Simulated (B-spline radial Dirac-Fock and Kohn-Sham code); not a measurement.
**Th²⁺: non-radiative channels of the L1 vacancy**

System: Th²⁺, 1s2 2s2 2p6 3s2 3p6 3d10 4s2 4p6 4d10 4f14 5s2 5p6 5d10 5f1 6s2 6p6 6d1, inside a Watson sphere of charge -2 and radius 3 Å (a model of the Madelung potential; inside it an electron's potential energy is raised by 9.6 eV).

Input file task.json (cfg lists n, l and occupation; rrms is the nuclear radius in fm):

```json
{"items": [{
  "Z": 90,
  "q": 2,
  "cfg": [[1, 0, 2], [2, 0, 2], [2, 1, 6], [3, 0, 2], [3, 1, 6], [3, 2, 10], [4, 0, 2], [4, 1, 6], [4, 2, 10], [4, 3, 14], [5, 0, 2], [5, 1, 6], [5, 2, 10], [5, 3, 1], [6, 0, 2], [6, 1, 6], [6, 2, 1]],
  "A": 232,
  "rrms": 5.7848,
  "watson": [-2, 3.0],
  "do": ["binding", "quiet", "decay"],
  "holes": ["K", "L1", "L2", "L3", "M1", "M2", "M3", "M4", "M5", "N1", "N2", "N3", "N4", "N5", "N6", "N7"]
}]}
```

Launch: `python xray_run.py task.json out`

Level of theory: independent-particle radiative and Coulomb Auger rates from relativistic LDA hole-state orbitals, with Dirac-Fock energies; a B-spline atomic structure program. Kinetic energies are configuration averages from the vacuum level; the two-hole energies are estimated from single-hole states.

```tsv
transition	kinetic energy (eV)	width (meV)	share (%)
L1-L3M3	2.88	454	3.3
L1-L2N4	9.11	78.2	0.6
L1-L2N5	47.40	96.4	0.7
L1-L2N6	390.5	203	1.5
L1-L2N7	400.5	271	1.9
L1-L2O1	452.2	78.0	0.6
L1-L3M4	543.1	3440	24.7
L1-L3M5	712.4	4260	30.6
L1-L3N1	2780.6	252	1.8
L1-L3N2	2937.2	102	0.7
L1-L3N3	3147.7	126	0.9
L1-L3N4	3400.8	500	3.6
L1-L3N5	3441.2	595	4.3
L1-L3N6	3782.7	351	2.5
L1-L3N7	3792.7	426	3.1
L1-L3O4	4053.2	89.1	0.6
L1-L3O5	4060.8	104	0.7
L1-M1M2	10362.8	161	1.2
L1-M1M3	11153.0	239	1.7
L1-M1M4	11696.5	179	1.3
L1-M1M5	11857.0	217	1.6
L1-M2M5	12204.2	86.3	0.6
L1-M4M5	13544.5	298	2.1
L1-M5M5	13706.9	77.5	0.6
```

Coster-Kronig rates are the weakest part of this model and often come out 1.5 to 2.5 times too large. The listed channels hold 91 % of the non-radiative rate. Summed by principal shells, of 13.9 eV in all: LLM 58.5 %, LLN 21.5 %, LMM 10.0 %, LMN 4.3 %, LLO 3.7 %, LMO 0.8 %.

Values without a named source are computed, but for edge energies of neutral atoms, which are taken from tables.
